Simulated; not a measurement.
Molecular dynamics of Si₂₀H₁₀CF₂

The input (input.yaml):

```yaml
accuracy: low
crystal:
  lattice:
    - [7.67918, 0.0, 0.0]
    - [0.0, 7.67918, 0.0]
    - [0.0, 0.0, 21.254362]
  atoms:
    - { symbol: H, position: [0.409392, 0.0, 0.0470492] }
    - { symbol: H, position: [0.090608, 0.0, 0.0470492] }
    - { symbol: H, position: [0.909392, 0.0, 0.0470492] }
    - { symbol: H, position: [0.590608, 0.0, 0.0470492] }
    - { symbol: H, position: [0.409392, 0.5, 0.0470492] }
    - { symbol: H, position: [0.090608, 0.5, 0.0470492] }
    - { symbol: H, position: [0.909392, 0.5, 0.0470492] }
    - { symbol: H, position: [0.590608, 0.5, 0.0470492] }
    - { symbol: Si, position: [0.25, 0.0, 0.0877702] }
    - { symbol: Si, position: [0.75, 0.0, 0.0877702] }
    - { symbol: Si, position: [0.25, 0.5, 0.0877702] }
    - { symbol: Si, position: [0.75, 0.5, 0.0877702] }
    - { symbol: Si, position: [0.25, 0.25, 0.1516395] }
    - { symbol: Si, position: [0.75, 0.25, 0.1516395] }
    - { symbol: Si, position: [0.25, 0.75, 0.1516395] }
    - { symbol: Si, position: [0.75, 0.75, 0.1516395] }
    - { symbol: Si, position: [0.0, 0.25, 0.2155087] }
    - { symbol: Si, position: [0.5, 0.25, 0.2155087] }
    - { symbol: Si, position: [0.0, 0.75, 0.2155087] }
    - { symbol: Si, position: [0.5, 0.75, 0.2155087] }
    - { symbol: Si, position: [0.0, 0.0, 0.2793779] }
    - { symbol: Si, position: [0.5, 0.0, 0.2793779] }
    - { symbol: Si, position: [0.0, 0.5, 0.2793779] }
    - { symbol: Si, position: [0.5, 0.5, 0.2793779] }
    - { symbol: Si, position: [0.25, 0.0969069, 0.3413652] }
    - { symbol: Si, position: [0.75, 0.0969069, 0.3413652] }
    - { symbol: Si, position: [0.25, 0.4030931, 0.3244275] }
    - { symbol: Si, position: [0.75, 0.4030931, 0.3244275] }
    - { symbol: H, position: [0.25, 0.4689802, 0.3883608] }
    - { symbol: H, position: [0.75, 0.4689802, 0.3883608] }
    - { symbol: C, position: [0.5877186, 0.67806, 0.4642574] }
    - { symbol: F, position: [0.6034024, 0.5435401, 0.5009558] }
    - { symbol: F, position: [0.5720347, 0.8125799, 0.5009558] }
basis:
  ecutwfc: 420.0
kpoints:
  mp_grid: { grid: [1, 1, 1] }
hamiltonian:
  xc: lda
  pseudopotentials: { kind: paw, paw: { folder: soft_1 } }
scf:
  occupations: { method: fermi_dirac, width: 0.02 }
  lower_state_search: "off"
  max_iter: 74
md:
  timestep: 5.0
  n_steps: 200
  ensemble: nve
  initial_velocities: zero
  seed: 706057
  initial_site_velocities:
    - { site: 30, velocity: [0.0, 0.0, -0.006212] }
    - { site: 31, velocity: [0.0, 0.0, -0.006212] }
    - { site: 32, velocity: [0.0, 0.0, -0.006212] }
  constraints: [{ sites: [0, 1, 2, 3, 4, 5, 6, 7, 8, 9, 10, 11] }]
```

Command:

```bash
$ dft run input.yaml --threads 1 --pin off --max-ram 3072MiB --backend cpu --events-out ev --progress --plain --runs-dir out
```

It starts from an unrelaxed structure (largest force component 1.88 eV/Å).

Output, in part (step lines):

```
md step     0: t =     0.00 fs  T =    36.8 K  F+E_penalty+E_count = -14140.86664980 eV  E_kin = 0.100002 eV  conserved = -14140.76664763 eV  (15 SCF iters)
md step     1: t =     5.00 fs  T =    67.9 K  F+E_penalty+E_count = -14140.94610066 eV  E_kin = 0.184347 eV  conserved = -14140.76175360 eV  (10 SCF iters)
md step     2: t =    10.00 fs  T =   151.4 K  F+E_penalty+E_count = -14141.23301634 eV  E_kin = 0.410842 eV  conserved = -14140.82217476 eV  (10 SCF iters)
md step     3: t =    15.00 fs  T =   247.9 K  F+E_penalty+E_count = -14141.48830012 eV  E_kin = 0.672946 eV  conserved = -14140.81535428 eV  (10 SCF iters)
md step     4: t =    20.00 fs  T =   315.8 K  F+E_penalty+E_count = -14141.59705824 eV  E_kin = 0.857114 eV  conserved = -14140.73994418 eV  (10 SCF iters)
md step     5: t =    25.00 fs  T =   342.7 K  F+E_penalty+E_count = -14141.70586572 eV  E_kin = 0.930334 eV  conserved = -14140.77553161 eV  (10 SCF iters)
md step     6: t =    30.00 fs  T =   320.5 K  F+E_penalty+E_count = -14141.59386344 eV  E_kin = 0.869957 eV  conserved = -14140.72390646 eV  (10 SCF iters)
md step     7: t =    35.00 fs  T =   281.4 K  F+E_penalty+E_count = -14141.54895057 eV  E_kin = 0.763827 eV  conserved = -14140.78512361 eV  (10 SCF iters)
[... lines left out ...]
md step    85: t =   425.00 fs  T = 130199094.9 K  F+E_penalty+E_count = -13728.43113528 eV  E_kin = 353420.232294 eV  conserved = 339691.80115822 eV  (27 SCF iters)
md step    86: t =   430.00 fs  T = 131247459.0 K  F+E_penalty+E_count = -14065.31568069 eV  E_kin = 356265.974597 eV  conserved = 342200.65891675 eV  (25 SCF iters)
```

The steps, from the saved trajectory:

| time (fs) | T (K) | potential energy less start (eV) | conserved less start (meV/atom) |
| --- | --- | --- | --- |
| 0 | 37 | 0.000 | 0.00 |
| 10 | 151 | -0.366 | -1.68 |
| 20 | 316 | -0.730 | 0.81 |
| 30 | 320 | -0.727 | 1.30 |
| 40 | 254 | -0.597 | -0.22 |
| 50 | 296 | -0.753 | -1.53 |
| 60 | 360 | -0.888 | -0.30 |
| 70 | 355 | -0.759 | 3.15 |
| 80 | 289 | -0.641 | 1.33 |
| 90 | 274 | -0.568 | 2.27 |
| 100 | 1825 | 2.263 | 215.69 |
| 110 | 1364 | 3.061 | 201.90 |
| 120 | 1343 | 3.210 | 204.74 |
| 130 | 1423 | 2.989 | 204.58 |
| 140 | 1846 | 4.980 | 299.68 |
| 150 | 1613 | 5.545 | 297.70 |
| 160 | 104781 | 24.951 | 9371.98 |
| 170 | 1309804 | 12.891 | 108127.35 |
| 180 | 1317279 | 17.678 | 108887.26 |
| 190 | 1298516 | 12.030 | 107172.76 |
| 200 | 3561301 | 117.561 | 296499.06 |
| 210 | 9506593 | 22.200 | 782647.43 |
| 220 | 9495928 | 32.444 | 782080.60 |
| 230 | 9528846 | 42.371 | 785089.12 |
| 240 | 9555227 | 28.020 | 786824.25 |
| 250 | 9615043 | 48.357 | 792360.77 |
| 260 | 9586687 | 41.670 | 789825.68 |
| 270 | 9769703 | 46.417 | 805023.79 |
| 280 | 9595166 | 43.072 | 790565.65 |
| 290 | 9573932 | 44.352 | 788857.80 |
| 300 | 10187712 | 50.532 | 839532.34 |
| 310 | 6077732 | 37.868 | 501076.62 |
| 320 | 6516571 | 129.369 | 539946.64 |
| 330 | 7883600 | 123.876 | 652227.03 |
| 340 | 7940697 | 68.370 | 655241.61 |
| 350 | 8083239 | 171.678 | 670097.15 |
| 360 | 11836489 | 225.349 | 980452.25 |
| 370 | 51001228 | 211.499 | 4201581.58 |
| 380 | 48474514 | 238.171 | 3994551.50 |
| 390 | 68300612 | 804.452 | 5642534.26 |
| 400 | 130447325 | 101.733 | 10733202.29 |
| 410 | 130694274 | 107.300 | 10753684.10 |
| 420 | 129808542 | 145.837 | 10681994.81 |
| 430 | 131247459 | 75.551 | 10798225.02 |

The calculation hadn't finished when its time ran out. The conserved energy changed by up to 1.1e+07 meV per atom, so the integration failed: the time step of 5 fs is too long for the fastest motions that this run met, and the later frames carry no physical meaning.

Mean squared displacements from the first frame to the last: H 2179973.32 Å², Si 16521.87 Å², C 389682.39 Å², F 53037.84 Å².

Last frame:

```xyz
33
Lattice="7.6792 0.0000 0.0000 0.0000 7.6792 0.0000 0.0000 0.0000 21.2544" Properties=species:S:1:pos:R:3
H 3.144 0.000 1.000
H 0.696 0.000 1.000
H 6.983 0.000 1.000
H 4.535 0.000 1.000
H 3.144 3.840 1.000
H 0.696 3.840 1.000
H 6.983 3.840 1.000
H 4.535 3.840 1.000
Si 1.920 0.000 1.865
Si 5.759 0.000 1.865
Si 1.920 3.840 1.865
Si 5.759 3.840 1.865
Si 1.397 0.460 15.442
Si 269.524 16.626 21.802
Si 7.683 -3.549 4.067
Si 24.747 6.573 -18.392
Si 7.438 21.035 10.985
Si -12.401 16.093 7.087
Si 8.179 -36.081 23.375
Si -346.841 252.047 92.025
Si 4.418 -6.550 9.374
Si 11.457 -11.130 -2.377
Si -1.742 2.211 21.430
Si -3.500 6.731 13.374
Si -13.838 32.520 -23.898
Si -16.037 168.332 -7.259
Si -94.876 -11.964 -132.924
Si -36.802 -7.969 -38.392
H 970.221 -766.156 -243.418
H 285.611 -3925.258 2174.358
C -616.306 4.096 75.176
F -64.057 -81.422 21.901
F 158.012 135.243 242.301
```

Run time: 47 min on 1 thread of Arm Neoverse V2, with other jobs on the host, peak memory 0.87 GiB.
